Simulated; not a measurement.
Reactions of CH$_{9}$BSSi$_{2}$, SMILES `BC[SiH2]S[SiH3]`.

Gas-phase electronic energies from the program, PBE0-D4/def2-TZVP geometries. CBS: MP2 limit from def2 TZ/QZ plus the TZ coupled-cluster correction, frozen cores. This one scheme is used for every species. Functionals use def2-TZVPP. B3LYP here is the variant with VWN-RPA as its local correlation; programs differ in this. Elements past krypton have def2 core potentials. For Sn outer-core shells are correlated without core-valence functions, which leaves a few kJ/mol of doubt a bond. One conformer a species, not always the lowest.

| reaction | r2SCAN-D4 (kcal/mol) | B3LYP-D4 (kcal/mol) | ωB97X-V (kcal/mol) | CCSD(T)/CBS(def2) (kcal/mol) |
| --- | --- | --- | --- | --- |
| `BC[SiH2]S[SiH3]` + `N=[CH][SnH3]` → `[SiH3]/N=[CH]\[SnH3]` + `BC[SiH2]S` | 6.7 | 5.2 | 7.1 | 7.1 |
| `BC[SiH2]S[SiH3]` + `C=C=N` → `BC[SiH2]N=C=C` + `[SiH3]S` | 0.7 | -0.9 | -0.2 | 0.3 |
| `BC[SiH2]S[SiH3]` + H₂ → `C[SiH2]S[SiH3]` + BH₃ | 2.9 | 0.7 | 0.2 | 1.1 |
| `BC[SiH2]S[SiH3]` + `Cl[SiH]1N[SiH2]1` → `BN1[SiH2][SiH]1Cl` + `C[SiH2]S[SiH3]` | -23.1 | -25.1 | -23.5 | -23.4 |
| `BC[SiH2]S[SiH3]` + `[NH2][AlH2]` → `B[NH][AlH2]` + `C[SiH2]S[SiH3]` | -25.8 | -27.0 | -26.4 | -26.1 |
| `BC[SiH2]S[SiH3]` + `CC(N)=O` → `BNC(C)=O` + `C[SiH2]S[SiH3]` | -22.8 | -24.2 | -23.7 | -24.1 |
| `BC[SiH2]S[SiH3]` → `BC([SiH3])S[SiH3]` | 31.0 | 29.1 | 29.8 | 30.0 |
| `BC[SiH2]S[SiH3]` + `[OH][SnH3]` → `[SiH3][O][SnH3]` + `BC[SiH2]S` | -8.9 | -10.7 | -10.4 | -10.3 |
| `BC[SiH2]S[SiH3]` + H₂O → `BC[SiH2]O` + `[SiH3]S` | -5.2 | -6.1 | -6.3 | -4.6 |
| `BC[SiH2]S[SiH3]` + HCl → `BC[SiH2]Cl` + `[SiH3]S` | -7.2 | -7.7 | -8.3 | -7.2 |

Largest T1 diagnostic: 0.015, for `BNC(C)=O`.

Wall-clock times of runs on species here (2 to 14 atoms): PBE0-D4/def2-TZVPP single point (23 runs), 0.05 to 6.5 s each; r2SCAN-D4/def2-TZVPP single point (23 runs), 0.2 to 9 s each; PBE0-D4/def2-TZVP relaxation (23 runs), 0.15 s to 1.8 min each; CCSD(T)/def2-TZVPP single point (23 runs), 0.1 s to 19 min each. They ran on 2 to 4 threads of various AMD EPYC and Arm Neoverse processors (where recorded). Some hosts were shared, and the program was a development build.
